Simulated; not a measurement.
Values are calculated unless marked as measured or tabulated.
Species: Fm47+. Configuration: [Kr] 4d10 4f7. Code: a radial shooting solver on a logarithmic mesh with Libxc functionals. Model: scalar-relativistic Kohn-Sham, LB94 model potential, spin-polarised, spherical densities, finite nucleus; open shells are filled with parallel spins first (spin-orbit coupling, left out, can overturn this in heavy ions); Fermi nuclear charge, rms radius 5.89 fm (estimated from 0.836 A^(1/3) + 0.57 fm).

Normalised radial functions P(r) = r R(r), r in bohr:

```
   r/bohr * 4f down (the largest magnitude, 2.04, reaches the edge; | marks zero)
 0.001475 *
 0.002114 *
  0.00303 *
 0.004343 *
 0.006225 *
 0.008923 *
  0.01279 *
  0.01833 *
  0.02607 |*
  0.03736 | *
  0.05355 |    *
  0.07676 |            *
     0.11 |                          *
   0.1577 |                                            *
    0.226 |                                                      *
    0.324 |                                             *
   0.4643 |                     *
   0.6656 |    *
    0.954 *
```

4f down (empty): eigenvalue -2452.3 eV, 0 radial nodes, <r> = 0.274 bohr, 90 % of the charge inside 0.411 bohr.

Timing: the run behind this needed 0.23 s of wall time on one thread (processor not recorded).
